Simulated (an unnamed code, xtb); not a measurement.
One start, two levels: [H9Si4]+ (intended: bonds 9 H–Si, 3 Si–Si), all coordinates scaled by 1.25.

```xyz
13

Si    -2.6493    -0.1377     1.2588
Si     0.0577    -0.0290     0.0067
Si     0.6073     2.2935    -1.7834
Si     2.0681    -2.1684     0.5304
H     -3.8444    -0.3572    -0.1066
H     -2.8991     1.4606     2.1169
H     -2.7480    -1.5300     2.4418
H     -0.8179     2.4473    -2.9253
H      2.1567     2.0100    -2.7124
H      0.7488     3.7564    -0.6932
H      3.7546    -1.4832     0.3281
H      1.7416    -3.4772    -0.7010
H      1.8239    -2.7851     2.2393
```
Charge +1, spin multiplicity 1.

With GFN2-xTB as run in xtb 6.7.1 the first stationary point (very flat minimum (lowest mode 7i cm⁻¹; its symmetry is not resolved)) lies 176.0 kcal/mol below the start; the intended bonds are there; point group C1.

Task: What does PBE0/def2-TZVP, restricted as run in the unnamed code give from the same start?

Result: The same connectivity: the first stationary point (minimum) lies 209.1 kcal/mol below the start; the intended bonds are there; point group C1.
Bond lengths (Å): Si1–Si2 2.359, Si1–H5 1.488, Si1–H6 1.481, Si1–H7 1.478, Si2–Si3 2.357, Si2–Si4 2.358, Si3–H8 1.479, Si3–H9 1.480, Si3–H10 1.489, Si4–H11 1.479, Si4–H12 1.488, Si4–H13 1.479; angles (°): Si2–Si1–H5 100.2, Si2–Si1–H6 106.6, Si2–Si1–H7 109.5, H5–Si1–H6 112.1, H5–Si1–H7 113.0, H6–Si1–H7 114.3, Si1–Si2–Si3 119.0, Si1–Si2–Si4 121.0, Si3–Si2–Si4 119.9, Si2–Si3–H8 109.0, Si2–Si3–H9 108.0, Si2–Si3–H10 99.4, H8–Si3–H9 114.5, H8–Si3–H10 112.6 (the first ones only).  Bonds are judged by distance (1.2 times the sum of covalent radii, 1.32 for bridging hydrogen, 1.5 where pieces are held stiffly; atoms across a flat four-ring of two O, N, S or halogen bridges, and doubly bridged s-block atoms, are not joined).
